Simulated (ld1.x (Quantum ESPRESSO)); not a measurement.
Building the RRKJ potential for Np (LDA (PZ), scalar-relativistic).

- Element: neptunium (Np)
- Generator: ld1.x (Quantum ESPRESSO) 7.5
- Type: norm-conserving RRKJ (Kleinman–Bylander form)
- Functional: LDA (PZ)
- Relativity: scalar-relativistic
- Frozen core: [Xe] 4f14 5d10
- Valence charge: 15
- Reference configuration: 5f3 6s2 6p6 6d2 7s2 7p0
- Partial waves: 6s (bound): rc 0.65 bohr; 6d (bound): rc 2.75 bohr; 5f (bound): rc 1.75 bohr; 6p (bound): rc 2.95 bohr
- Local potential: the p channel
- Core correction: a·sin(br)/r model core, default radius (core density twice the valence density)
- rho0: 0.001

Occupied shells without a wave of their own: 7s. They enter only through the test configuration that unscreens the potential, and ld1.x also counts them in the model core charge.

All-electron outer shells of the reference configuration (LDA (PZ), scalar-relativistic, ld1.x):

```tsv
shell	level (eV)	outermost node (bohr)	outermost maximum (bohr)
5p	-222.01	0.40	0.69
5d	-109.12	0.42	0.78
6s	-53.10	0.76	1.31
6p	-26.29	0.86	1.56
5f	-7.64	0.43	1.00
7s	-4.85	1.69	3.29
6d	-3.22	1.04	2.26
7p	-1.30	2.12	4.68
```

Does this generation succeed?

No. ld1.x (Quantum ESPRESSO) 7.5 stopped with "compute_phi: phi has nodes before r_c": the RRKJ expansion in Bessel functions gave a pseudo-wave with a node inside its radius. The 6s radius of 0.65 bohr lies inside the outermost node of the all-electron wave at 0.76 bohr. Before that it printed "This function has    1 nodes for 0 < r <    0.649".

Time and hardware: the run behind this lasted 0.16 s of wall time on one thread (processor not recorded).
